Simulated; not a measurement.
Geometry (Å), basis def2-TZVPD:
```xyz
17

C     -1.65624     0.25635     0.23829
C     -1.20877    -1.16841    -0.19828
C      0.29731    -1.05636    -0.49576
C      0.76406     0.13537     0.34133
C     -0.38829     1.12664     0.17316
N      2.03897     0.67755    -0.12134
H     -2.05448     0.23282     1.25399
H     -2.44727     0.65224    -0.39866
H     -1.38960    -1.88420     0.60529
H     -1.76323    -1.52578    -1.06605
H      0.47140    -0.81413    -1.54746
H      0.84420    -1.97485    -0.27329
H      0.79619    -0.17835     1.39810
H     -0.37975     1.92228     0.92088
H     -0.28516     1.59479    -0.80932
H      2.30913     1.48089     0.43514
H      2.77739    -0.01008    -0.02173
```

Output of a run of the program:

```
WARN dft: RAYON_NUM_THREADS=12 ignored (pool sized by the plan → 12); use --threads N
Functional definition: BHLYP
integrals: 0.31 GiB planned
1899 factors; their error is unknown
0.51 GiB of the device are held for the grids
2.20 GiB of device memory are held for the factors and their scratch space
mean field: 3.21 GiB planned
mean field evaluation 1: about -6835.2617 eV, gradient 4.5e1 eV
mean field evaluation 2: about -6833.9285 eV, gradient 5.1e1 eV
mean field evaluation 4: about -6846.8750 eV, gradient 3.7e0 eV
mean field evaluation 8: about -6847.0112 eV, gradient 1.9e-1 eV
mean field evaluation 16: about -6846.9907 eV, gradient 1.4e-3 eV
mean field -6846.99070531 eV, -251.6222673633 hartree, gradient 6.5e-5 eV, S^2 2.005755; 2 other end points of the search recorded, 0 dependent functions left out
reference -6846.99092846 eV, -251.6222755638 hartree; 25, 23 occupied and 296, 298 virtual orbitals, 1899 factors
Total energy: -6846.99092846 eV, -251.6222755638 hartree
```

Write an input that produces this run.

This is not unique; one that fits is 
Input:
```yaml
crystal:
  periodic: [false, false, false]
  atoms:
    - {symbol: C, position_ang: [-1.65624099, 0.25635094, 0.23829498]}
    - {symbol: C, position_ang: [-1.20877389, -1.16841081, -0.19828363]}
    - {symbol: C, position_ang: [0.29731063, -1.05636277, -0.49575805]}
    - {symbol: C, position_ang: [0.76405910, 0.13537182, 0.34133307]}
    - {symbol: C, position_ang: [-0.38829277, 1.12663905, 0.17316214]}
    - {symbol: N, position_ang: [2.03897338, 0.67755058, -0.12134043]}
    - {symbol: H, position_ang: [-2.05448280, 0.23281522, 1.25398859]}
    - {symbol: H, position_ang: [-2.44727127, 0.65223509, -0.39866142]}
    - {symbol: H, position_ang: [-1.38960236, -1.88420346, 0.60528710]}
    - {symbol: H, position_ang: [-1.76323291, -1.52578354, -1.06605464]}
    - {symbol: H, position_ang: [0.47139800, -0.81412684, -1.54746048]}
    - {symbol: H, position_ang: [0.84420066, -1.97485368, -0.27328702]}
    - {symbol: H, position_ang: [0.79618967, -0.17835412, 1.39810062]}
    - {symbol: H, position_ang: [-0.37975170, 1.92228310, 0.92088214]}
    - {symbol: H, position_ang: [-0.28515642, 1.59478723, -0.80931578]}
    - {symbol: H, position_ang: [2.30913092, 1.48089444, 0.43513974]}
    - {symbol: H, position_ang: [2.77739211, -0.01007691, -0.02172696]}
basis:
  gaussian:
    orbitals: def2-TZVPD
hamiltonian:
  xc: {name: BHLYP}
magnetization: {spin_polarized: true, initial_magnetization: 2}
```
